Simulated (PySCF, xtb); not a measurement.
C3H3ClF4, SMILES F[C@@H](C(F)(F)F)CCl. Other conformers were not sampled.

Harmonic wavenumbers (cm⁻¹) from xtb 6.7.1 with GFN2-xTB at its own minimum, in rising order: 35, 80, 142, 197, 240, 311, 381, 462, 504, 547, 640, 705, 813, 883, 998, 1064, 1082, 1089, 1143, 1197, 1221, 1263, 1275, 1402, 2900, 2992, 2998.

Problem. What does PBE-D3(BJ)/def2-SVP run with PySCF give at its own minimum? (Estimate from the structure and the level; the computed values follow.)

Solution. 47, 104, 163, 217, 256, 320, 402, 506, 535, 583, 671, 736, 822, 877, 992, 1103, 1149, 1165, 1181, 1261, 1283, 1314, 1365, 1385, 2961, 3022, 3092. Paired by order, the mean absolute difference is 37 cm⁻¹ and the zero-point energies are 38.0 and 39.3 kcal/mol.
